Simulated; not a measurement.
Reactions of C₂H₇FSi, SMILES `FCC[SiH3]`.

Calculated with an electronic-structure code (gas phase, PBE0-D4/def2-TZVP geometries, no zero-point term in ΔE). CCSD(T)/CBS adds triple-zeta CCSD(T) − MP2 to the extrapolated MP2 energy (def2 sets, frozen cores). This one scheme is used for every species, atoms too. Open shells (•) are unrestricted, without spin–orbit coupling. Spin–orbit coupling would lower the free atoms: a little for C, F, Si. def2 core potentials past Kr. For Sn outer-core shells are correlated without core-valence functions, so the limit isn't a true one: a few kJ/mol of doubt a bond, and 10 to 20 or more in all where bonds break to atoms. One conformer a species, not always the lowest.

Order these by ΔE at CCSD(T)/CBS, lowest first. (Estimate.)
A. `FCC[SiH3]` → `[CH2]F`• + `[CH2][SiH3]`•
B. `FCC[SiH3]` + `OCF` → `FCCOCF` + SiH₄
C. `FCC[SiH3]` → 2 C• + F• + 7 H• + Si•
D. `FCC[SiH3]` + `BN[SiH3]` → `BN([SiH3])[SiH3]` + `CCF`
E. `FCC[SiH3]` + `[OH][Sn][OH]` → `[OH][Sn][O][SiH3]` + `CCF`
F. `FCC[SiH3]` → `FC[SiH3]` + `[CH2]` (triplet)
G. `FCC[SiH3]` + `N=C(F)O[SiH3]` → `N=C([SiH3])O[SiH3]` + `FCCF`
H. `FCC[SiH3]` + H₂ → `CC[SiH3]` + H–F

E (-1.21 eV), H (-1.05 eV), D (-0.53 eV), G (+0.27 eV), B (+0.69 eV), A (+4.12 eV), F (+4.80 eV), C (+40.29 eV).

Largest T1 diagnostic: 0.018, for `[OH][Sn][OH]`.

Wall-clock times of runs on species here (2 to 12 atoms): PBE0-D4/def2-TZVP relaxation (19 runs), 0.15 to 96 s each; PBE0-D4/def2-TZVP vibrational analysis (18 runs), 0.15 s to 3.5 min each. They ran on 2 to 4 threads of various AMD EPYC, Arm Neoverse and Intel Xeon processors (where recorded). Some hosts were shared, so the times are rough. The program was a development build.
